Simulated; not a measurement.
Values are calculated unless marked as measured or tabulated.
Ir, 77 electrons, occupied as [Xe] 4f14 5d7 6s2.

Code: a radial shooting solver on a logarithmic mesh with Libxc functionals. Model: non-relativistic Kohn-Sham, revPBE, spin-polarised, spherical densities, point nucleus; open shells are filled with parallel spins first (spin-orbit coupling, left out, can overturn this in heavy ions); relativity is left out, which matters for an element this heavy.

Energy parts (eV):
part                       energy
total                  -457426.11
kinetic                 457311.90
electron-nucleus      -1089264.07
Hartree                 183445.53
exchange-correlation     -8919.47

Orbitals (lengths in bohr, moments of r in powers of bohr; <r^-3> diverges for s and p1/2):
orbital	occ.	eigenvalue (eV)	<r>	<r^2>	<r^-3>
1s up	1	-69270.48	0.01967	0.0005168	-
1s down	1	-69270.48	0.01967	0.0005168	-
2s up	1	-11494.15	0.08293	0.008060	-
2s down	1	-11493.94	0.08293	0.008060	-
2p up	3	-11037.37	0.07011	0.005951	16080
2p down	3	-11037.21	0.07011	0.005951	16080
3s up	1	-2666.030	0.2098	0.05014	-
3s down	1	-2665.953	0.2098	0.05014	-
3p up	3	-2452.252	0.2001	0.04625	3477
3p down	3	-2452.172	0.2001	0.04625	3477
3d up	5	-2053.845	0.1750	0.03576	617.1
3d down	5	-2053.705	0.1750	0.03576	617.1
4s up	1	-553.3410	0.4644	0.2429	-
4s down	1	-553.1883	0.4644	0.2429	-
4p up	3	-462.2606	0.4696	0.2504	807.8
4p down	3	-462.0972	0.4696	0.2503	807.6
4d up	5	-295.4546	0.4808	0.2671	125.6
4d down	5	-295.2537	0.4807	0.2669	125.6
4f up	7	-74.1097	0.5219	0.3319	26.06
4f down	7	-73.8120	0.5206	0.3297	26.12
5s up	1	-79.6427	1.080	1.308	-
5s down	1	-77.9669	1.076	1.299	-
5p up	3	-51.8063	1.181	1.577	127.5
5p down	3	-49.9684	1.177	1.569	129.4
5d up	5	-9.7215	1.646	3.219	10.78
5d down	2	-7.8193	1.684	3.417	10.59
6s up	1	-5.2974	3.220	11.90	-
6s down	1	-4.6425	3.380	13.15	-
6p up	0	-1.4797	4.668	25.87	5.772
6p down	0	-1.2484	5.037	30.26	4.486

The highest occupied level is 6s down at -4.643 eV. The spin density at the nucleus is -0.027 e/bohr^3 (1s -0.020, 2s -0.197, 3s -0.133, 4s 0.268, 5s -2.067, 6s 2.122). The electron density at the nucleus is 3.274e+05 e/bohr^3.

Cost: the run behind this took 0.31 s (wall time) on one thread (processor not recorded).
